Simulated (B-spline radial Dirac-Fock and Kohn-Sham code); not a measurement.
**How the binding energies of Cm⁴³⁺ add up**

System: curium as Cm⁴³⁺ in the configuration [Kr] 4d10 4f7; nuclear rms radius 5.8153 fm (A = 247).

Input of the calculation (task.json; shells as n, l, electrons):

```json
{"items": [{
  "Z": 96,
  "q": 43,
  "cfg": [[1, 0, 2], [2, 0, 2], [2, 1, 6], [3, 0, 2], [3, 1, 6], [3, 2, 10], [4, 0, 2], [4, 1, 6], [4, 2, 10], [4, 3, 7]],
  "A": 247,
  "rrms": 5.8153,
  "do": ["binding"]
}]}
```

Run with: `python xray_run.py task.json out`

Method: relaxed Dirac-Fock hole states (ΔSCF) with Breit and QED corrections and a finite nucleus. Computed with an atomic code on a B-spline grid. The model has no electron correlation. Energies are counted from the vacuum level.

All terms are in eV, carry their sign (relaxation lowers the binding energy) and add up to the binding energy; ⟨r⟩ is the mean radius of the orbital in the initial state.

```
subshell  −ε (Koopmans)  relaxation    Gaunt  retardation      QED  binding energy  ⟨r⟩ (bohr)
      1s       130982.6      -82.91  -617.39        59.94  -298.58        130043.6       0.013
      2s        26493.6      -40.21   -77.94         6.24   -50.89         26330.8       0.053
   2p1/2        25623.3      -46.18  -130.33        12.09    -5.13         25453.8       0.043
   2p3/2        20876.6      -39.43   -81.19        19.74    -6.95         20768.7       0.053
      3s         8149.8      -15.30   -16.67         1.41   -12.10          8107.1       0.137
   3p1/2         7755.8      -16.74   -27.16         2.09    -1.63          7712.3       0.129
   3p3/2         6628.7      -13.83   -16.72         4.20    -1.97          6600.4       0.148
   3d3/2         6019.2      -16.92   -12.50         1.25     0.74          5991.8       0.127
   3d5/2         5797.5      -15.93    -9.06         1.37     0.20          5774.1       0.132
      4s         3323.7       -3.03    -4.93         0.48    -3.57          3312.7       0.289
   4p1/2         3142.1       -3.23    -7.74         0.64    -0.46          3131.3       0.286
   4p3/2         2810.2       -2.44    -4.65         1.26    -0.58          2803.8       0.316
   4d3/2         2523.5       -2.77    -3.20         0.36     0.19          2518.0       0.307
   4d5/2         2460.3       -2.51    -2.26         0.41     0.04          2456.0       0.316
      4f         2103.9       -3.12    -0.68         0.10     0.16          2100.4       0.295
```

For the deepest level, K (1s), the Breit terms make up -0.429 % of the binding energy, QED -0.230 % and orbital relaxation -0.064 %.

Spin-orbit splittings: 2p 4685.1 eV, 3p 1112.0 eV, 3d 217.7 eV, 4p 327.6 eV, 4d 62.09 eV.

Going to the tabulated ground configuration of the next ion removes an electron from N6,7 (4f), computed at 2100.4 eV. NIST lists 2060 ± 100 eV as the ionisation energy of this species (theoretical), -40.37 eV from the computed value, within the stated uncertainty.
